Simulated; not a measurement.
Values are calculated unless marked as measured or tabulated.
Neutral tennessine, 117 electrons, occupied as [Rn] 5f14 6d10 7s1.5 7p5 7d0.5 (fractional occupations, a model configuration). Code: a radial shooting solver on a logarithmic mesh with Libxc functionals. Model: scalar-relativistic Kohn-Sham, HCTH/407, spin-unpolarised, spherical densities, point nucleus.

Local quantities along the radius. ELF = 1/(1 + alpha^2) is the electron localisation function; alpha = (tau - tau_W)/tau_unif compares the Pauli kinetic energy density with that of the uniform gas; 4 pi r^2 rho is in e/bohr; r v_xc is r times the local exchange-correlation potential (hartree bohr); -r V(r) is the screened charge that the Kohn-Sham potential presents (atomic units). tau is taken from the large components.

r (bohr),ELF,alpha,4 pi r^2 rho,r v_xc,-r V(r)
0.000616,1.000,0.01014,64.56,-0.1525,116.4
0.000883,1.000,0.01432,87.69,-0.1836,116.1
0.001266,1.000,0.02131,115.7,-0.2284,115.7
0.001814,0.999,0.03404,146.3,-0.2830,115.2
0.002579,0.997,0.05912,173.9,-0.3420,114.4
0.003697,0.986,0.1180,191.4,-0.4019,113.4
0.005299,0.931,0.2732,189.8,-0.4507,112.0
0.007595,0.677,0.6909,170.3,-0.4732,110.0
0.01089,0.353,1.353,154.6,-0.4965,107.4
0.0156,0.424,1.166,176.7,-0.6322,104.1
0.02237,0.710,0.6384,231.8,-0.7883,99.75
0.03206,0.720,0.6231,245.2,-0.9146,94.19
0.04595,0.391,1.247,201.1,-0.9448,87.26
0.06534,0.495,1.010,220.3,-1.117,79.16
0.09365,0.681,0.6848,243.9,-1.311,69.51
0.1342,0.352,1.357,176.1,-1.310,58.80
0.1924,0.644,0.7428,197.0,-1.551,47.59
0.2758,0.510,0.9807,129.1,-1.529,36.76
0.3953,0.444,1.120,84.07,-1.496,26.82
0.5665,0.606,0.8070,72.99,-1.641,18.11
0.812,0.439,1.130,37.18,-1.455,11.37
1.164,0.566,0.8753,20.84,-1.389,6.769
1.655,0.428,1.156,9.149,-1.177,3.860
2.372,0.491,1.019,3.916,-1.028,2.189
3.4,0.523,0.9551,1.361,-0.8043,1.267
4.873,0.070,3.643,0.2625,-0.6372,0.8571
6.985,0.005,13.79,0.06713,-0.6740,0.7899
10.01,0.008,11.24,0.03724,-0.4476,0.4969
14.35,0.006,13.44,0.01898,-0.4746,0.4866
20.57,0.001,31.83,0.003634,-0.2274,0.2281

On this mesh the ELF has minima near r = 0.013, 0.055, 0.13, 0.33, 0.81, 2.0 bohr, which separate the shells, and maxima near 0.027 (0.76), 0.094 (0.68), 0.23 (0.69), 0.47 (0.64), 1.2 (0.57), 2.9 (0.56).

The run behind this took 0.44 s (wall time) on one thread (processor not recorded).
